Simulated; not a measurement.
One change: `FC/C(F)=C\C(F)(F)F` becomes `C/C=C(\F)CF`.

PBE0-D4/def2-TZVP geometries, multiplicity 1. Each molecule was computed in one conformer, which needn't be the lowest.

| property | `FC/C(F)=C\C(F)(F)F` |
| --- | --- |
| HOMO–LUMO gap (ωB97M-V/def2-TZVPP) / eV | 11.83 |
| ideal-gas entropy at 298 K and 1 bar (rigid rotor, harmonic PBE0-D4/def2-TZVP) / J/(mol·K) | 393 |
| HOMO energy (PBE/def2-TZVPP) / eV | -7.31 |
| size of the dipole moment (B3LYP/def2-TZVPP) / D | 1.43 |
| LUMO energy (B3LYP/def2-TZVPP) / eV | -1.53 |
| LUMO energy (ωB97M-V/def2-TZVPP) / eV | 0.92 |

Q: What does the change do to each property? (Best estimate.)

A: Computed: 
| property | `C/C=C(\F)CF` | shift |
| --- | --- | --- |
| HOMO–LUMO gap (ωB97M-V/def2-TZVPP) / eV | 12.15 | 0.32 |
| ideal-gas entropy at 298 K and 1 bar (rigid rotor, harmonic PBE0-D4/def2-TZVP) / J/(mol·K) | 338 | -55 |
| HOMO energy (PBE/def2-TZVPP) / eV | -5.96 | 1.35 |
| size of the dipole moment (B3LYP/def2-TZVPP) / D | 0.35 | -1.08 |
| LUMO energy (B3LYP/def2-TZVPP) / eV | 0.33 | 1.86 |
| LUMO energy (ωB97M-V/def2-TZVPP) / eV | 2.73 | 1.81 |

With PBE0 the HOMO rises by 1.47 eV and the LUMO rises by 1.87 eV, so the gap widens by about 0.40 eV. PBE moves the HOMO by 1.35 eV and ωB97M-V by 1.50 eV. Dipoles are sizes alone; their direction can turn. Modes under 60 cm⁻¹, often nearly free rotors, make the harmonic entropy too high.

B3LYP here is the variant with VWN-RPA as its local correlation; programs differ in this.

Positive LUMOs are unbound, so they and the gaps depend on the basis.

Wall times of runs on species here (12 atoms): PBE0-D4/def2-TZVPP single point (2 runs), 4.9 to 9.5 s each on 2 to 4 threads, plus one NVIDIA H100 GPU for one of the runs; PBE0-D4/def2-TZVP vibrational analysis (2 runs), 1.9 to 4.8 min each on 2 to 4 threads, plus one NVIDIA H100 GPU for one of the runs. The processor was AMD EPYC 7R13 (where recorded). Some hosts and some GPUs were shared with other jobs. The program was a development build.
